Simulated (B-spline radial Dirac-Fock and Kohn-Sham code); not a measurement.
**Auger decay of the N7 hole in Lr³⁺**

System: Lr³⁺ in the configuration [Rn] 5f14, inside a Watson sphere of charge -3 and radius 1.8 Å (a model of the Madelung potential; inside it an electron's potential energy is raised by 24.0 eV).

The computed values come from a radial B-spline solver: independent-particle radiative and Coulomb Auger rates from relativistic LDA hole-state orbitals, with Dirac-Fock energies. Kinetic energies are configuration averages from the vacuum level; the two-hole energies are estimated from single-hole states.

```
transition  kinetic energy (eV)  width (meV)  share (%)
   N7-O1O6                98.83         14.8        1.3
   N7-O1O7                101.6         86.0        7.6
   N7-O3O4                136.4         66.2        5.8
   N7-O3O5                155.5          126       11.1
   N7-O2O7                192.0         73.3        6.5
   N7-O4O5                287.2         11.4        1.0
   N7-O3O6                305.8         17.4        1.5
   N7-O3O7                309.0          130       11.4
   N7-O4O7                441.9          113       10.0
   N7-O5O6                456.7         9.49        0.8
   N7-O5O7                460.5          147       13.0
   N7-O7P1                549.4         13.8        1.2
   N7-O7P2                580.2         12.1        1.1
   N7-O7P3                601.5         17.6        1.6
   N7-O6O7                610.6          121       10.7
   N7-O7O7                613.6          125       11.0
```

The listed channels hold 96 % of the non-radiative rate. Summed by principal shells, of 1.14 eV in all: NOO 94.1 %, NOP 5.8 %.
